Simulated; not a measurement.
Reaction (ligand exchange at the Si–O bond): `O[SiH]([SiH3])Cl` + `C=N` → `C=N[SiH]([SiH3])Cl` + H₂O

Program: an electronic-structure code. Geometries: PBE0-D4/def2-TZVP. ΔE: electronic, gas phase. CCSD(T)/CBS adds triple-zeta CCSD(T) − MP2 to the extrapolated MP2 energy (def2 sets, frozen cores). This one scheme is used for every species. DFT in def2-TZVPP. Each species was taken in one conformer, which may not be the lowest.

(1) Is it downhill or uphill in electronic energy at CCSD(T)/CBS, and by how much? (Estimate.)

(2) What do these levels give: PBE-D4, ωB97M-V, PBE, MP2/def2-TZVPP, SCS-MP2/def2-QZVPP, MP2/CBS(def2)? (Estimate.)

Largest T1 diagnostic among the species: 0.013.

Answers

(1) Computed: Uphill: ΔE = +0.46 eV.

(2) The program gave: PBE-D4 0.41, ωB97M-V 0.49, PBE 0.46, MP2/def2-TZVPP 0.45, SCS-MP2/def2-QZVPP 0.48, MP2/CBS(def2) 0.41 eV.

In def2-TZVPP, CCSD(T) changes the Hartree–Fock value by −0.12 eV (the triples alone add −0.03 eV) and MP2 changes it by −0.16 eV. The D4 term adds −0.08 eV with B3LYP and −0.05 eV with PBE0; it sums over pairs of atoms, weighted by their polarisabilities, and B3LYP, whose exchange is more repulsive, gets the larger term.

B3LYP here is the variant with VWN-RPA as its local correlation; programs differ in this.

Wall times of runs on species here (3 to 11 atoms): PBE-D4/def2-TZVPP single point (4 runs), 0.25 to 4.1 s each; CCSD(T)/def2-TZVPP single point (4 runs), 0.3 s to 2.7 min each. They ran on 2 to 4 threads of Arm Neoverse V1 (where recorded). Some hosts were shared with other jobs. The program was a development build.
